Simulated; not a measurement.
The gradient vanishes at this geometry of MnO2Cl3 (point group D3h).

```xyz
6

Mn     0.0002     0.0000     0.0000
O     -0.0002     0.0000     1.5904
O     -0.0002     0.0000    -1.5904
Cl     2.1340     0.0000     0.0000
Cl    -1.0668     1.8480     0.0000
Cl    -1.0668    -1.8480     0.0000
```
Charge 0, spin multiplicity 1.

### Question
A frequency calculation with PBE0-D3(BJ)/def2-TZVP, restricted follows. What does it show?

### Answer
Saddle of order 2, 210i, 209i cm⁻¹. Harmonic wavenumbers (cm⁻¹): 210i, 209i, 121, 121, 203, 268 (the lowest ones). The lowest imaginary mode moves mainly O2, O3. Stepping along it and relaxing lowers the energy by 1.08 kcal/mol: the bonds are kept, in a shape that is distorted trigonal bipyramidal, trans O/O (that point against this one: Cl–Mn 2.11/2.18 against 2.13 Å; sorted bond angles differing by up to 16°), and the point group is then C2v (first-order saddle, 187i cm⁻¹). Further pushes lead 2.87 kcal/mol lower still, to a minimum (same bonds, five-coordinate with largest angles of 148° and 133°; C2v). The finite-difference Hessian keeps the D3 coordination weights fixed. Another start of this set ends 31.7 kcal/mol lower than the final point (five-coordinate with largest angles of 132° and 132°, a different isomer, with a side-on O2 ligand and an O–O bond of 1.33 Å, also run as a restricted singlet; Cs).
